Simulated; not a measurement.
Reactions of CH$_{4}$GeOSe (`O=C[Se][GeH3]`).

Calculated with an electronic-structure code (gas phase, PBE0-D4/def2-TZVP geometries, no zero-point term in ΔE). CCSD(T)/CBS is the MP2 limit (def2-TZVPP, def2-QZVPP) plus CCSD(T) − MP2 in def2-TZVPP, frozen cores. Functionals use def2-TZVPP. For Ge, Se outer-core shells are correlated without core-valence functions, which leaves a few kJ/mol of doubt a bond. Scalar relativity is left out up to krypton. One conformer a species, not always the lowest.

| reaction | r2SCAN-D4 (kJ/mol) | ωB97X-V (kJ/mol) | PBE0-D4 (kJ/mol) |
| --- | --- | --- | --- |
| `O=C[Se][GeH3]` + `F[SiH]1CN1` → `F[SiH]1C[N]1[GeH3]` + `O=C[SeH]` | 46 | 42 | 47 |
| `O=C[Se][GeH3]` + `C=CCO` → `C=CCOC=O` + `[GeH3][SeH]` | -35 | -46 | -37 |
| `O=C[Se][GeH3]` + `OCS` → `OC[S][GeH3]` + `O=C[SeH]` | 13 | 17 | 15 |
| `O=C[Se][GeH3]` + `C1=CN1` → `[GeH3][N]1C=C1` + `O=C[SeH]` | 82 | 82 | 86 |
| `O=C[Se][GeH3]` + `OPO` → `O[P](O)[GeH3]` + `O=C[SeH]` | 57 | 62 | 58 |
| `O=C[Se][GeH3]` + `OC(F)(F)F` → `O=COC(F)(F)F` + `[GeH3][SeH]` | 14 | 2 | 13 |
| `O=C[Se][GeH3]` + `OC(O)O` → `OC(O)[O][GeH3]` + `O=C[SeH]` | 40 | 36 | 48 |
| `O=C[Se][GeH3]` + `O[SiH2]O` → `O[SiH2][O][GeH3]` + `O=C[SeH]` | 33 | 27 | 38 |

Give the CCSD(T)/CBS values in the same order. (An estimate is asked.)

The program gave: 43, -34, 18, 83, 66, 14, 42, 33 kJ/mol.

Largest T1 diagnostic: 0.015, for `O=C[SeH]`.

Wall times of runs on species here (5 to 12 atoms): PBE0-D4/def2-TZVPP single point (19 runs), 0.85 to 4.2 s each; PBE0-D4/def2-TZVP vibrational analysis (15 runs), 23 s to 2.4 min each. They ran on 2 to 4 threads of various AMD EPYC, Arm Neoverse and Intel Xeon processors (where recorded). Some hosts were shared, and the program was a development build.
